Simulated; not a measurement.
Values are calculated unless marked as measured or tabulated.
The polonium ion Po+, configuration [Hg] 6p3 (the NIST ground configuration). Level of theory: non-relativistic Kohn-Sham, Slater X-alpha with alpha = 0.652, spin-polarised, spherical densities, point nucleus; open shells are filled with parallel spins first (spin-orbit coupling, left out, can overturn this in heavy ions); relativity is left out, which matters for an element this heavy (a radial shooting solver on a logarithmic mesh with Libxc functionals).

Normalised radial functions P(r) = r R(r), r in bohr:

r,6p down
0.0008115,0.0003
0.00128,0.0007
0.002036,0.0017
0.003213,0.0040
0.005069,0.0092
0.007998,0.0201
0.01262,0.0409
0.01991,0.0732
0.03166,0.1044
0.04996,0.0878
0.07882,-0.0261
0.1244,-0.1488
0.1962,-0.0224
0.3121,0.2151
0.4923,-0.0337
0.7768,-0.3374
1.226,0.0946
1.934,0.6433
3.075,0.5750
4.852,0.2170
7.656,0.0308

6p down (empty): eigenvalue -10.283 eV, 4 radial nodes at r = 0.0728, 0.203, 0.476, 1.15 bohr, <r> = 2.73 bohr, 90 % of the charge inside 4.05 bohr.

Run time: the run behind this took 0.31 s of wall time on one thread (processor not recorded).
